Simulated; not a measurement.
A set of 12 reactions (ligand exchange), with CCSD(T)/CBS values in kJ/mol:

| reaction | ΔE |
| --- | --- |
| `N[SiH](N)N` + `O[SiH3]` → `N[SiH](N)O[SiH3]` + NH₃ | -70.5 |
| `[SiH3][N]([SiH3])[GaH2]` + CH₃OH → `C[O][GaH2]` + `[SiH3]N[SiH3]` | 1.6 |
| `C[SiH2][SnH2][SH]` + CH₃OH → `C[O][SnH2][SH]` + `C[SiH3]` | 11.8 |
| `[NH2][Zr]([Cl])([Cl])[Cl]` + H₂S → `[SH][Zr]([Cl])([Cl])[Cl]` + NH₃ | -22.2 |
| `O[SiH](F)[NH][GeH3]` + `CC=N` → `C/C=[N]\[GeH3]` + `N[SiH](O)F` | 16.8 |
| `C#[C][GaH][Cl]` + `[SiH3][SeH]` → `[SiH3][Se][GaH][Cl]` + `C#C` | -76.7 |
| `C[Si](O)(Br)O[SiH3]` + `[OH][Ga]([OH])[Br]` → `[OH][Ga]([Br])[O][SiH3]` + `C[Si](O)(O)Br` | 7.1 |
| `N[SiH2][SiH3]` + `BO[SiH2]S` → `BO[SiH2]S[SiH3]` + `N[SiH3]` | -66.4 |
| `[SiH3][S][SnH3]` + `[OH][Cd][OH]` → `[OH][Cd][O][SiH3]` + `[SH][SnH3]` | -40.4 |
| `CO[SiH2][SiH2]N` + `O[SiH3]` → `N[SiH2]O[SiH3]` + `CO[SiH3]` | -140.5 |
| `O[SiH]([GeH3])[CH2][GaH2]` + `NBS` → `NB[S][GeH3]` + `O[SiH2][CH2][GaH2]` | -31.0 |
| `CB(S)O[SiH3]` + `CC(=O)O` → `CC(=O)O[SiH3]` + `CB(O)S` | 4.3 |

Isolated molecules relaxed with PBE0-D4/def2-TZVP; ΔE leaves out vibrations. CCSD(T)/CBS adds triple-zeta CCSD(T) − MP2 to the extrapolated MP2 energy (def2 sets, frozen cores). This one scheme is used for every species. DFT in def2-TZVPP. B3LYP here is the variant with VWN-RPA as its local correlation; programs differ in this. Elements past krypton have def2 core potentials. For Br, Cd, Ga, Ge, Se, Sn, Zr outer-core shells are correlated without core-valence functions, which leaves a few kJ/mol of doubt a bond. Scalar relativity is left out up to krypton. One conformer a species, not always the lowest. Close contacts that the SMILES don't draw, and that count in the energies: Ga···O 2.24 Å in `O[SiH]([GeH3])[CH2][GaH2]`; Ga···O 2.24 Å in `O[SiH2][CH2][GaH2]`.

(1) Give the mean, mean absolute and largest difference (level minus CCSD(T)/CBS, kJ/mol) for: PBE-D4, r2SCAN-D4, PBE0-D4, B3LYP-D4, ωB97X-V, ωB97M-V, PBE0, MP2/def2-TZVPP, CCSD/def2-TZVPP, HF/def2-QZVPP, MP2/def2-QZVPP, SCS-MP2/def2-QZVPP, HF/CBS(def2), MP2/CBS(def2). (Best estimate.)

The largest T1 diagnostic in the set is 0.017, for `[OH][Cd][OH]` (customary mark 0.02).

CCSD(T)/CBS is a level of theory with its own doubt, and the functionals carry their triple-zeta basis error, so these figures describe this set and don't rank the functionals.

## Answers

(1) The program gave:
| level | mean | mean absolute | largest |
| --- | --- | --- | --- |
| PBE-D4 | 5.7 | 8.2 | 29.0 |
| r2SCAN-D4 | 0.1 | 2.5 | -8.8 |
| PBE0-D4 | 4.1 | 5.6 | 19.0 |
| B3LYP-D4 | -0.1 | 2.8 | -8.1 |
| ωB97X-V | 0.4 | 3.7 | -9.0 |
| ωB97M-V | -0.6 | 2.6 | -6.7 |
| PBE0 | 3.6 | 5.7 | 16.4 |
| MP2/def2-TZVPP | -2.6 | 3.4 | -8.5 |
| CCSD/def2-TZVPP | -0.4 | 4.2 | -13.0 |
| HF/def2-QZVPP | -7.8 | 13.3 | -32.8 |
| MP2/def2-QZVPP | -2.7 | 3.0 | -9.9 |
| SCS-MP2/def2-QZVPP | -3.5 | 4.6 | -12.4 |
| HF/CBS(def2) | -7.8 | 13.4 | -33.1 |
| MP2/CBS(def2) | -2.4 | 3.7 | -11.2 |

Wall times of runs on species here (3 to 14 atoms): PBE-D4/def2-TZVPP single point (45 runs), 0.2 to 17 s each on 2 to 4 threads, plus one NVIDIA H100 GPU for 3 of the runs; B3LYP-D4/def2-TZVPP single point (45 runs), 0.25 to 27 s each on 2 to 4 threads, plus one NVIDIA H100 GPU for 3 of the runs; B97M-V/def2-TZVPP single point (39 runs), 0.55 to 27 s each on 2 to 4 threads, plus one NVIDIA H100 GPU for 2 of the runs; MP2/def2-QZVPP single point (36 runs), 1.9 to 53 s each on 2 to 4 threads, plus one NVIDIA H100 GPU for 9 of the runs; CCSD(T)/def2-QZVPP single point (8 runs), 8 to 87 s each on 2 to 4 threads, plus one NVIDIA H100 GPU for 3 of the runs; PBE0-D4/def2-TZVP vibrational analysis (37 runs), 2.9 s to 5.7 min each on 2 to 4 threads, plus one NVIDIA H100 GPU for 6 of the runs. They ran on various AMD EPYC, Arm Neoverse and Intel Xeon processors (where recorded). Some hosts and some GPUs were shared with other jobs. The program was a development build.
